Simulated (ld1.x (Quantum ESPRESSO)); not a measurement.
LDA (PZ) PAW dataset for radium, fully relativistic all-electron reference.

* Element: Ra
* Generator: ld1.x (Quantum ESPRESSO) 7.5
* Type: PAW
* Functional: LDA (PZ)
* Relativity: fully relativistic
* Frozen core: [Rn]
* Valence charge: 2
* Reference configuration: 6d1 7s1 7p0
* Partial waves: 7s (bound): rcut 3.95, rcutus 4.75 bohr; 7s channel at 1.1 Ry: rcut 3.95, rcutus 4.75 bohr; 7p (bound, empty): rcut 3.15, rcutus 3.85 bohr; 7p channel at 1.55 Ry: rcut 3.15, rcutus 3.85 bohr; 6d (bound): rcut 3.30, rcutus 4.35 bohr; 6d channel at 4 Ry: rcut 3.30, rcutus 4.35 bohr
* Local potential: all-electron potential smoothed inside 2.90 bohr (lloc = -2)
* Core correction: a·sin(br)/r model core inside 3.55 bohr
* Augmentation charge: BESSEL, radius 2.80 bohr

Open shells are filled in proportion to 2j + 1 (rel_dist='average').

All-electron outer shells of the reference configuration (LDA (PZ), scalar-relativistic, ld1.x):

```csv
shell,level (eV),outermost node (bohr),outermost maximum (bohr)
6s,-34.70,0.86,1.51
6p,-16.27,0.98,1.84
7s,-3.28,2.00,4.05
6d,-1.25,1.22,3.11
7p,-1.04,2.58,5.89
```

(1) Does this generation succeed?

Results:

(1) No. ld1.x (Quantum ESPRESSO) 7.5 stopped with "new_paw_hamiltonian: negative rho": the spherical valence density built from the smooth waves and the augmentation charge turned negative at some radius.

Timing: the run behind this lasted 0.23 s of wall time on one thread (processor not recorded).
